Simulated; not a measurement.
Results of a calculation; reference values are marked as such.
Species: Ti8+. Configuration: [He] 2s2 2p(1/2: 2, 3/2: 3) 3s2 3p(1/2: 2, 3/2: 1) (not the ground configuration).

Level of theory: Dirac Kohn-Sham, BLYP, spin-unpolarised, spherical densities, finite nucleus; Fermi nuclear charge, rms radius 3.5921 fm (a radial shooting solver on a logarithmic mesh with Libxc functionals).

Energy parts (eV):
part                      energy
total                 -22164.415
kinetic                22401.631
electron-nucleus      -50103.863
Hartree                 6510.259
exchange-correlation    -972.443

Orbitals (lengths in bohr, moments of r in powers of bohr; <r^-3> diverges for s and p1/2; r(max) is where P^2 peaks; r(90%) holds 90 % of the orbital's charge):
orbital,occ.,eigenvalue (eV),r(90%),r(max),<r^-3>,<r>,small-component weight
1s1/2,2,-5104.793,0.124,0.04554,-,0.06953,6.22e-03
2s1/2,2,-739.4815,0.493,0.2657,-,0.3183,1.13e-03
2p1/2,2,-656.2679,0.459,0.2141,-,0.2800,1.11e-03
2p3/2,3,-650.1460,0.462,0.2162,274.4,0.2826,1.10e-03
3s1/2,2,-211.6649,1.28,0.7972,-,0.8752,3.09e-04
3p1/2,2,-186.8696,1.32,0.7924,-,0.8817,2.89e-04
3p3/2,1,-185.8271,1.32,0.7970,46.90,0.8865,2.87e-04

The highest occupied level is 3p3/2 at -185.83 eV. The density falls to 0.001 e/bohr^3 at r = 2.09 bohr. The electron density at the nucleus is 8568 e/bohr^3. Summed over all electrons, <r^2> = 5.185 bohr^2, which gives a Langevin (diamagnetic) susceptibility term of -4.11 x 10^-6 cm^3/mol.

Timing: the calculation behind this took 0.06 s of wall time on one thread (processor not recorded).
